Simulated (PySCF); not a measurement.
³³S chemical shifts

Computed data (PySCF): GIAO PBE0/pcSseg-1 shieldings, geometry from GFN2-xTB. Relativity neglected, no solvent model, one conformer, equivalent nuclei averaged.

Shieldings were converted by a linear fit to measured shifts: ³³S (scatter 33.3 ppm rms vs sulfate, solution or neat liquid). Occasional misses reach two or three times the rms, and more in compound classes unlike the fitted ones.

Task: Give the ³³S shifts of `CS[Si@H]1C=CC=C1C(F)(F)F`, `CC#C[Si@](C)(O)S`, `C=C(C=O)[SiH2]SC`.

Result: 
```
                compound             environment  δ (ppm)
CS[Si@H]1C=CC=C1C(F)(F)F  sulfur bonded to C, Si     -513
        CC#C[Si@](C)(O)S  sulfur bonded to Si, H     -491
        C=C(C=O)[SiH2]SC  sulfur bonded to C, Si     -491
```

Task: Match the shifts 48, -110, -492 ppm to `Clc1cnsc1`, `C#C[SiH2]SC`, `FCC([SiH3])=C=S`.

Result: 48: Clc1cnsc1 (aromatic ring sulfur); -110: FCC([SiH3])=C=S (thione sulfur); -492: C#C[SiH2]SC (sulfur bonded to C, Si).

Run times: 6 timed runs behind this (PBE0/pcSseg-1 NMR shielding; inputs of 8 to 18 atoms) needed 7.7 to 50 s of wall time each (median 30 s), on one thread of various AMD EPYC, Arm Neoverse and Intel Xeon processors (where recorded). Some hosts were shared with other jobs, which can slow a run.
